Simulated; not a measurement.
All-electron atom: the ytterbium ion Yb51+ in [Ne] 3p6 3d1 4s2 (not the ground configuration).

Calculated with a radial shooting solver on a logarithmic mesh with Libxc functionals: scalar-relativistic Kohn-Sham, LDA (Slater exchange, Perdew-Wang correlation), spin-polarised, spherical densities, finite nucleus; open shells are filled with parallel spins first (spin-orbit coupling, left out, can overturn this in heavy ions); Fermi nuclear charge, rms radius 5.3108 fm.

Energy parts (eV):
| part | energy |
|---|---|
| total | -310021.37 |
| kinetic | 342912.86 |
| electron-nucleus | -686970.42 |
| Hartree | 38256.31 |
| exchange-correlation | -4220.13 |

Orbitals (lengths in bohr, moments of r in powers of bohr; <r^-3> diverges for s and p1/2; r(90%) holds 90 % of the orbital's charge):
orbital	occ.	eigenvalue (eV)	r(90%)	<r^-3>	<r^4>	<r>
1s up	1	-64773.48	0.0357	-	7.565e-07	0.01967
1s down	1	-64773.31	0.0357	-	7.565e-07	0.01967
2s up	1	-13855.43	0.128	-	0.0001110	0.08266
2s down	1	-13849.54	0.128	-	0.0001109	0.08264
2p up	3	-12653.01	0.119	16240	0.00008409	0.07339
2p down	3	-12648.31	0.119	16250	0.00008397	0.07336
3p up	3	-4977.017	0.293	4268	0.003112	0.1980
3p down	3	-4969.975	0.294	4259	0.003121	0.1981
3d up	1	-4624.349	0.267	582.0	0.002068	0.1750
3d down	0	-4615.712	0.267	581.5	0.002076	0.1751
4s up	1	-2767.894	0.538	-	0.03693	0.3819
4s down	1	-2765.981	0.538	-	0.03703	0.3821

The highest occupied level is 4s down at -2766.0 eV. The configuration is held as typed, so some empty levels lie below it. The electron density at the nucleus is 1.061e+06 e/bohr^3 (large components only). Spin moment in Bohr magnetons: 1.

The run behind this took 0.11 s of wall time on one thread (processor not recorded).
